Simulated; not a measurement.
Values are calculated unless marked as measured or tabulated.
Fractional charge and spin in the 6d shell of bohrium: the spin-up occupation runs from 3 to 4 and the spin-down occupation from 0 to 1; the fullest corner is Bh, [Rn] 5f14 7s2 6d(up 4, down 1). Code: a radial shooting solver on a logarithmic mesh with Libxc functionals. Model: scalar-relativistic Kohn-Sham, r2SCAN, spin-polarised, spherical densities, finite nucleus; meta-GGA in the generalised Kohn-Sham scheme; Fermi nuclear charge, rms radius of each element as measured or else 0.836 A^(1/3) + 0.57 fm. Energy (eV) above the fullest corner. The planes named below are the two flat planes that join the four corners, with an edge along up + down = one added electron.

\begin{tabular}{lrrrrr}
down \ up & 3 & 3.25 & 3.5 & 3.75 & 4 \\ \hline
0 & 26.174 & 20.466 & 15.382 & 10.909 & 7.031 \\
0.25 & 21.131 & 16.084 & 11.644 & 7.796 & 4.524 \\
0.5 & 16.678 & 12.274 & 8.460 & 5.218 & 2.532 \\
0.75 & 12.798 & 9.019 & 5.811 & 3.155 & 1.031 \\
1 & 9.476 & 6.304 & 3.681 & 1.587 & 0.000 \\
\end{tabular}

Corners above the fullest one (they belong to Bh+ and the next ion): (up 4, down 0) 7.031 eV, (up 3, down 1) 9.476 eV, (up 3, down 0) 26.174 eV. With half an added electron in each spin the energy lies 0.206 eV from the planes, and with half an added electron in spin up alone -1.220 eV. The planes are only a guide here: the flat-plane condition holds for ground states with one frontier orbital, while this shell is degenerate and averaged over m.

Cost: 25 timed runs behind this needed 0.31 to 0.36 s of wall time each (median 0.35 s), on one thread of Arm Neoverse V2. The hosts were shared with other jobs.
